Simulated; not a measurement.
`N#C[SiH2]C#N` + HCl → `N#C[SiH2]Cl` + `C#N` at 298.15 K and 1 bar (ligand exchange at the Si–C bond).

Calculated with an electronic-structure code (gas phase, PBE0-D4/def2-TZVP geometries, no zero-point term in ΔE). CBS: MP2 limit from def2 TZ/QZ plus the TZ coupled-cluster correction, frozen cores. This one scheme is used for every species.

| species | CCSD(T)/CBS energy (Eh) | H − E (kJ/mol) | S (J/(mol·K)) |
| --- | --- | --- | --- |
| `N#C[SiH2]C#N` | -475.76279 | 107.4 | 316.0 |
| HCl | -460.38127 | 26.6 | 186.8 |
| `N#C[SiH2]Cl` | -842.84721 | 87.3 | 307.3 |
| `C#N` | -93.32098 | 52.4 | 201.2 |

H − E and S are ideal-gas, rigid-rotor, harmonic terms from PBE0-D4/def2-TZVP. 1 Eh = 2625.50 kJ/mol, R = 8.31446 J/(mol·K).

**Question.** By hand: ΔE, ΔH, ΔS and ΔG.

**Answer.** ΔE = (-842.84721) + (-93.32098) − (-475.76279) − (-460.38127) = -0.02413 Eh = -63.4 kJ/mol. Δ(H − E) = 87.3 + 52.4 − 107.4 − 26.6 = 5.7, so ΔH = -57.7 kJ/mol. ΔS = 307.3 + 201.2 − 316.0 − 186.8 = 5.7 J/(mol·K). ΔG = -57.7 − 298.15 × (5.7)/1000 = -59.4 kJ/mol.

**Question.** By hand: the equilibrium constant, and the temperature at which ΔG would vanish if ΔH and ΔS stayed fixed.

**Answer.** log₁₀ K = −ΔG/(RT ln 10) = 10.4. ΔH and −TΔS have one sign here, so there is no such temperature.

The number of gas molecules stays the same, so ΔS is small and ΔH decides. A doubt of 5 kJ/mol in ΔE shifts log₁₀ K by 0.9 here. These are equilibria of isolated gas molecules and say nothing of rates. Largest T1 diagnostic: 0.014 (customary marks: 0.02 for closed shells, 0.045 for open ones).

ΔS is within the doubt of such terms, so its sign, and with it that verdict, could turn.

Wall times of runs on species here (2 to 7 atoms): PBE0-D4/def2-TZVP relaxation (4 runs), 0.65 to 15 s each; PBE0-D4/def2-TZVP vibrational analysis (4 runs), 1.5 to 56 s each. They ran on 2 to 4 threads of Arm Neoverse V1 (where recorded). Some hosts were shared with other jobs. The program was a development build.
